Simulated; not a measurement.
AlH2(nPr) (C3H9Al). Total charge 0; triplet. Geometry r2SCAN-D4/def2-SVP, that of the neutral singlet; atoms count from 1.

```xyz
13

Al    1.189   -1.883    0.914
H     2.357   -1.648    1.973
H     0.436   -3.289    0.905
C     0.632   -0.445   -0.308
C    -0.538    0.399    0.241
C    -0.975    1.513   -0.708
H     0.332   -0.875   -1.284
H     1.487    0.224   -0.522
H    -0.259    0.848    1.214
H    -1.408   -0.251    0.453
H    -1.302    1.099   -1.675
H    -1.809    2.102   -0.292
H    -0.141    2.206   -0.910
```

At PBE0-D4/def2-TZVP a singlet of charge 0 lies 4.45 eV below the triplet at the same geometry.

Problem. Estimate the Mulliken populations from the PBE0/def2-TZVP orbitals of the program.

Solution. 
```
atom  charge (e)  spin (α − β)
 Al1       -0.14          1.18
  H2       -0.05          0.08
  H3       -0.05          0.07
  C4       -0.23          0.58
  C5       -0.20         -0.02
  C6       -0.37          0.08
  H7        0.17          0.00
  H8        0.17          0.00
  H9        0.14          0.01
 H10        0.14          0.01
 H11        0.13          0.00
 H12        0.15          0.02
 H13        0.13          0.00
```
Mulliken values and Mayer orders depend strongly on the basis.

Problem. Where does the spin sit?

Solution. Summed by element: Al 1.18, H 0.18, C 0.64, of 2 unpaired in all. Largest on single atoms: Al1 1.18, C4 0.58, C6 0.08.

Problem. And the Mayer bond orders between bonded heavy atoms (over 0.3)?

Solution. Al1–C4 0.68 (1.97 Å); C4–C5 1.03 (1.54 Å); C5–C6 0.94 (1.53 Å).
